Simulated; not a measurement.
Bonds to the group Y in adamantane-like cage (HSn)3(YSn)O6. All species are isolated molecules in the gas phase. Each species was relaxed from one start; no search for lower structures was made at this level. In the def2 sets, heavy atoms carry core potentials. Strings in code marks are SMILES.

Computed with PBE-D3(BJ)/def2-SVP // B3LYP-D3(BJ)/def2-SVP. All candidates: neutral, multiplicity 1.

The LUMO is -2.60 eV, the HOMO–LUMO gap is 3.75 eV and the HOMO is -6.35 eV.

Problem. Say which member has these values.
A. adamantane-like cage (HSn)3(benzylSn)O6
B. adamantane-like cage (HSn)3(vinylSn)O6
C. adamantane-like cage (HSn)3(2,2,2-trifluoroethylSn)O6
D. adamantane-like cage (HSn)3(allylSn)O6

Solution. B, adamantane-like cage (HSn)3(vinylSn)O6. The others give adamantane-like cage (HSn)3(allylSn)O6: -2.63 eV, 3.58 eV, -6.22 eV; adamantane-like cage (HSn)3(2,2,2-trifluoroethylSn)O6: -2.80 eV, 3.74 eV, -6.53 eV; adamantane-like cage (HSn)3(benzylSn)O6: -2.63 eV, 3.35 eV, -5.98 eV
